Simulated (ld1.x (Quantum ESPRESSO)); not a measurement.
Building the ultrasoft potential for Li (PBEsol, scalar-relativistic).

```json
{"Element": "lithium", "Generator": "ld1.x (Quantum ESPRESSO) 7.5", "Type": "ultrasoft", "Functional": "PBEsol", "Relativity": "scalar-relativistic", "Frozen core": "none", "Valence charge": "3", "Reference configuration": "1s2 2s0 2p0 (charge +1)", "Partial waves": "1s (bound): rcut 1.10, rcutus 1.30 bohr; 2s (bound, empty): rcut 1.10, rcutus 1.30 bohr; 2p (bound, empty): rcut 4.15, rcutus 4.80 bohr; 2p channel at 0.45 Ry: rcut 4.15, rcutus 4.80 bohr", "Local potential": "all-electron potential smoothed inside 1.40 bohr (lloc = -2)", "Core correction": "none", "Augmentation charge": "built from norm-conserving waves at rcut, not smoothed further"}
```

(1) Is the overlap operator S = 1 + Σ q|β⟩⟨β| positive definite (Bessel basis up to 400 Ry)?

A Bessel basis up to 400 Ry misses an occupied level by 3.96 Ry, so cutoffs and ghosts were not judged.

Answers

(1) Yes: its lowest eigenvalue is 0.05 (s channel).

Its largest configuration-test error is -104 meV (1s2 2s0 2p1). 3 of 4 tests not solved or not reliable. Not counted: 1s2 2s1 2p0 (solver errors, printed error -2.4 eV); 1s2 2s0.5 2p0 (solver errors, printed error -550 meV); 1s1 2s1 2p0 (solver errors, printed error -3.2 eV).

Timing: the calculation behind this needed 0.88 s (wall time) on one thread (processor not recorded).
